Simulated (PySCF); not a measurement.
## Inner-shell spinors of the heavy atoms in [InBrH3]-, [BrH3In]-

Geometry (Å), atoms numbered from 1 in this order:
```xyz
5

In    0.0159   -0.0186   -0.2729
Br    0.0026   -0.0563    2.3941
H     1.7307   -0.0381   -0.7230
H    -0.8111    1.4847   -0.7153
H    -0.8633   -1.4822   -0.7450
```

Total charge -1.

Level of theory for the core levels: PBE0/pcJ-1 (dyall-v2z on Br, dyall-v2z on In), no solvent, Gaussian nuclear model, PBE0-D3(BJ)/def2-SVP geometry (PySCF 2.14 with density-fitted X2C routines).

Spinor energies are not binding energies: they lack relaxation and carry the functional's self-interaction error, while the splittings of deep shells compare well with spectra.

**Question.** List the spinor energies −ε of In1 between 25 eV and 9 keV with their spin–orbit splittings (spin–orbit X2C-1e with SNSO screening).

**Answer.** 
| shell | −ε (eV) | splitting (eV) |
| --- | --- | --- |
| 2s | 4179.7 |  |
| 2p1/2 | 3894.3 | 210.49 |
| 2p3/2 | 3683.8 |  |
| 3s | 798.9 |  |
| 3p1/2 | 683.6 | 38.46 |
| 3p3/2 | 645.1 |  |
| 3d3/2 | 441.6 | 7.75 |
| 3d5/2 | 433.9 |  |
| 4s | 120.70 |  |
| 4p1/2 | 82.50 | 6.75 |
| 4p3/2 | 75.75 |  |

**Question.** List the spinor energies −ε of Br2 between 25 eV and 9 keV with their spin–orbit splittings (two-component X2C with spin–orbit coupling (screened-nuclear two-electron part)).

**Answer.** 
| shell | −ε (eV) | splitting (eV) |
| --- | --- | --- |
| 2s | 1747.7 |  |
| 2p1/2 | 1571.4 | 47.35 |
| 2p3/2 | 1524.0 |  |
| 3s | 240.73 |  |
| 3p1/2 | 179.02 | 6.94 |
| 3p3/2 | 172.09 |  |
| 3d3/2 | 65.09 | 1.08 |
| 3d5/2 | 64.01 |  |

**Question.** What binding energies does ΔSCF with one localised hole give?

**Answer.** 
```tsv
atom	line	binding energy (eV)	−ε less binding energy (eV)	partner line (eV)
In1	3d5/2	443.74	-9.87	3d3/2 451.50
```

−ε falls short of the binding energy where the functional's self-interaction lifts the orbital by more than relaxation lowers the ion. The partner line adds the orbital splitting. Absolute values are off by a few eV, shifts between compounds are better.

Time and hardware: the PySCF run behind this (5 atoms in its input) took 83 s on one thread of Arm Neoverse V2, with a peak memory of 0.96 GiB. The host was shared with other jobs, which can slow a run.
